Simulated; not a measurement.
Question: Charge is removed step by step from the 6s down level of Cm+, starting from [Xe] 4f14 5d10 5f7 6s(up 1, down 1) 6p6 7s2. Calculated with a radial shooting solver on a logarithmic mesh with Libxc functionals: scalar-relativistic Kohn-Sham, LDA (Slater exchange, Perdew-Wang correlation), spin-polarised, spherical densities, point nucleus; open shells are filled with parallel spins first (spin-orbit coupling, left out, can overturn this in heavy ions). At the starting occupation the eigenvalue is -61.958 eV. Estimate the energy to remove one whole electron from this level, the eigenvalue at the end, and how far E(n) bends from a straight line.

Answer: Delta-SCF 67.962 eV; final eigenvalue -74.264 eV; the deviation from the straight line is -1.539 eV at 0.5 electron removed, the largest on the grid computed. Slater's transition state (half an electron removed) gives 67.987 eV. Integrating minus the eigenvalue over the occupation (Janak's theorem) gives 68.028 eV. In this scalar-relativistic scheme the density is built from large components alone, so the theorem holds only approximately. The mean slope of the eigenvalue, de/dn, is 12.3 eV per electron.

Time and hardware: 5 timed runs behind this took 0.35 to 0.4 s of wall time each (median 0.37 s), on one thread (processor not recorded).
